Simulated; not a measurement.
Hg4+, configuration [Xe] 4f14 5d(3/2: 3, 5/2: 5). Method: Dirac Kohn-Sham, relativistic LDA (MacDonald-Vosko exchange, VWN5 correlation), spin-unpolarised, spherical densities, finite nucleus; Fermi nuclear charge, rms radius 5.4648 fm; computed with a radial shooting solver on a logarithmic mesh with Libxc functionals.

Spin-orbit splittings of the eigenvalues, e(l+1/2) - e(l-1/2), with zeta = 2 splitting/(2l+1) and mean radii in bohr:

shell  occ.  splitting (eV)  zeta (eV)  <r> j=l-1/2  <r> j=l+1/2
2p        6            1921       1281      0.05715      0.06577
3p        6           425.9      284.0       0.1710       0.1868
3d       10           91.83      36.73       0.1624       0.1672
4p        6           103.2      68.78       0.4021       0.4364
4d       10           19.35      7.738       0.4430       0.4542
4f       14           4.200      1.200       0.4785       0.4852
5p        6           18.71      12.47       0.9638        1.054
5d        8           2.234     0.8935        1.318        1.357

Run time: the run behind this took 0.21 s of wall time on one thread (processor not recorded).
